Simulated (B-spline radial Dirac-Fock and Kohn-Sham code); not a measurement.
# Compton profile of Fr⁶³⁺

System: the Fr⁶³⁺ ion, [Ar] 3d6.

Model: the impulse approximation on relativistic Hartree-Fock (Dirac-Fock) wave functions, averaged over the configuration. Program: an atomic code on a B-spline grid. pz is in atomic units of momentum; subshell profiles are per electron, for a selection of subshells; open shells are spread over both j values by their weights.

| pz | J total | J 2p3/2 | J 3s1/2 | J 3p1/2 | J 3d5/2 |
| --- | --- | --- | --- | --- | --- |
| 0 | 0.6571 | 0.0161 | 0.0596 | 0.0351 | 0.0252 |
| 0.84 | 0.6555 | 0.0161 | 0.0589 | 0.0351 | 0.0252 |
| 1.2 | 0.6538 | 0.0161 | 0.0581 | 0.0351 | 0.0252 |
| 1.7 | 0.6505 | 0.0161 | 0.0567 | 0.0351 | 0.0252 |
| 2.5 | 0.6427 | 0.0161 | 0.0534 | 0.0350 | 0.0252 |
| 3.5 | 0.6289 | 0.0161 | 0.0481 | 0.0348 | 0.0252 |
| 5 | 0.5999 | 0.0161 | 0.0386 | 0.0338 | 0.0252 |
| 7.1 | 0.5447 | 0.0160 | 0.0251 | 0.0310 | 0.0248 |
| 10 | 0.4518 | 0.0156 | 0.0119 | 0.0241 | 0.0234 |
| 15 | 0.2986 | 0.0144 | 0.00521 | 0.0108 | 0.0176 |
| 21 | 0.1793 | 0.0117 | 0.00480 | 0.00292 | 0.00935 |
| 30 | 0.09174 | 0.00720 | 0.00206 | 0.00144 | 0.00265 |
| 42 | 0.04218 | 0.00310 | 0.000333 | 0.00117 | 0.000450 |
| 60 | 0.01646 | 0.000793 | 0.000164 | 0.000451 | 4.12e-05 |
| 86 | 0.005984 | 0.000131 | 0.000114 | 0.000104 | 2.54e-06 |

J(0) = 0.6571. The 3p3/2 subshell gives the largest part, 23 %.

Mean momentum ⟨p⟩ by subshell (a.u.): 1s1/2 100, 2s1/2 36.0, 2p1/2 46.8, 2p3/2 39.0, 3s1/2 18.9, 3p1/2 22.3, 3p3/2 20.1, 3d3/2 24.0, 3d5/2 23.2.

Values without a named source are computed, but for edge energies of neutral atoms, which are taken from tables.
